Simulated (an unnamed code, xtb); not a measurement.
**Two isomers of CH5NOSi**

Structure I: `C=N[SiH2]O`, a singlet. Structure II: `CO[Si]N`, a singlet. Both are isolated molecules in the gas phase, relaxed with PBE0-D4/def2-SVP; the shapes shown needn't be the lowest conformers.

I (Å):

```tsv
atom	x (Å)	y (Å)	z (Å)
C	-1.5575	0.2063	0.6458
N	-0.4409	0.7474	0.4210
O	1.1605	1.2920	-1.7868
Si	-0.0957	1.8752	-0.8752
H	-2.4774	0.3841	0.0453
H	-1.6836	-0.5029	1.4864
H	-1.2372	2.0438	-1.8234
H	0.2434	3.1681	-0.2104
H	1.9672	1.0786	-1.3080
```

II (Å):

```xyz
9

C    -2.0668   -1.4605    1.0166
N     0.3834    1.5853    0.8504
O    -1.0555   -0.5073    0.8615
Si   -1.1761    1.0932    1.3664
H    -1.7033   -2.3075    1.6228
H    -2.3712   -1.8572    0.0333
H    -2.9685   -1.0512    1.5113
H     1.0534    0.9712    0.3950
H     0.7278    2.5301    0.9744
```

Quicker runs give these differences E(II) − E(I): GFN2-xTB +13.13 kcal/mol; HF/STO-3G −23.77 kcal/mol (at GFN2-xTB geometries); r2SCAN-D4/def2-SVP −6.17 kcal/mol (at GFN2-xTB geometries).

Task: Estimate E(II) − E(I) at the level CCSD(T)/def2-SVP + ΔMP2/def2-TZVPP.

Result: Too close to call at this level: CCSD(T)/def2-SVP + ΔMP2/def2-TZVPP gives E(II) − E(I) = −0.11 kcal/mol.

Level by level:

```tsv
level	geometry	E(II) − E(I) (kcal/mol)	departure from the last row (kcal/mol)	job, with rough time for the two
GFN2-xTB	GFN2-xTB	+13.13	+13.24	optimisation
HF/STO-3G	GFN2-xTB	−23.77	−23.66	single point, 0.5 s
r2SCAN-D4/def2-SVP	GFN2-xTB	−6.17	−6.07	single point, 3.7 s
PBE0-D4/def2-SVP	PBE0-D4/def2-SVP	−5.54	−5.44	optimisation, 51 s
HF/def2-SVP	PBE0-D4/def2-SVP	+1.10	+1.21	part of the CCSD(T) run
MP2/def2-SVP	PBE0-D4/def2-SVP	−0.46	−0.35	part of the CCSD(T) run
CCSD(T)/def2-SVP	PBE0-D4/def2-SVP	−1.76	−1.65	single point
CCSD(T)/def2-SVP + ΔMP2/def2-TZVPP	PBE0-D4/def2-SVP	−0.11		single point, 14 s
```

As drawn, II has 1 C–O, 1 C–H, 2 N–H in place of 1 C=N, 2 Si–H, 1 O–H.

The largest departure from CCSD(T)/def2-SVP + ΔMP2/def2-TZVPP is that of HF/STO-3G, 23.66 kcal/mol. The last row adds to CCSD(T) the change of the MP2 difference between the two basis sets, here +1.65 kcal/mol.

With harmonic frequencies from PBE0-D4/def2-SVP (ideal gas, rigid rotor, one conformer each, 298.15 K, 1 atm): on the last row, ΔE + ΔZPE = +4.04, ΔH = +4.10, ΔG = +3.99 kcal/mol.

The correlated steps freeze 8 core orbitals. Mirror images aren't counted in ΔG. Codes used: unnamed code, xtb 6.7.1; the last row on 2 threads of Arm Neoverse V2 on a shared host.

Wall-clock times with 9 atoms in the input: unnamed code (12 runs), 0.2 to 57 s each. They ran on 2 threads of Arm Neoverse V2. The times give a sense of scale. The machines were shared, and the unnamed code was a development build.
